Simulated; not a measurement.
`F[Si](F)([SiH3])[SiH3]` + HCl → `F[Si]([SiH3])([SiH3])Cl` + H–F at 500 K and 1 bar (ligand exchange at the Si–F bond).

Program: an electronic-structure code. Geometries: PBE0-D4/def2-TZVP. ΔE: electronic, gas phase. CCSD(T)/CBS adds triple-zeta CCSD(T) − MP2 to the extrapolated MP2 energy (def2 sets, frozen cores). This one scheme is used for every species.

```csv
species,CCSD(T)/CBS energy (Eh),H − E (kJ/mol),S (J/(mol·K))
`F[Si](F)([SiH3])[SiH3]`,-1070.54606,205.5,473.1
HCl,-460.38127,32.5,201.9
`F[Si]([SiH3])([SiH3])Cl`,-1430.51902,204.2,490.8
H–F,-100.39570,39.4,188.7
```

H − E and S are ideal-gas, rigid-rotor, harmonic terms from PBE0-D4/def2-TZVP. 1 Eh = 2625.50 kJ/mol, R = 8.31446 J/(mol·K).

Problem. By hand: ΔE, ΔH, ΔS and ΔG.

Solution. ΔE = (-1430.51902) + (-100.39570) − (-1070.54606) − (-460.38127) = 0.01261 Eh = 33.1 kJ/mol. Δ(H − E) = 204.2 + 39.4 − 205.5 − 32.5 = 5.6, so ΔH = 38.7 kJ/mol. ΔS = 490.8 + 188.7 − 473.1 − 201.9 = 4.5 J/(mol·K). ΔG = 38.7 − 500 × (4.5)/1000 = 36.5 kJ/mol.

Problem. By hand: the equilibrium constant, and the temperature at which ΔG would vanish if ΔH and ΔS stayed fixed.

Solution. log₁₀ K = −ΔG/(RT ln 10) = -3.8. ΔG = 0 at ΔH/ΔS = 8600 K, far beyond where these terms or the molecules hold.

The number of gas molecules stays the same, so ΔS is small and ΔH decides. A doubt of 5 kJ/mol in ΔE shifts log₁₀ K by 0.5 here. These are equilibria of isolated gas molecules and say nothing of rates. Largest T1 diagnostic: 0.013 (customary marks: 0.02 for closed shells, 0.045 for open ones).

Wall-clock times of runs on species here (2 to 11 atoms): PBE0-D4/def2-TZVP relaxation (4 runs), 0.65 to 20 s each; PBE0-D4/def2-TZVP vibrational analysis (4 runs), 1.2 s to 2.2 min each. They ran on 2 to 4 threads of AMD EPYC 7B13 or AMD EPYC 9R45 (where recorded). Some hosts were shared, so the times are rough. The program was a development build.
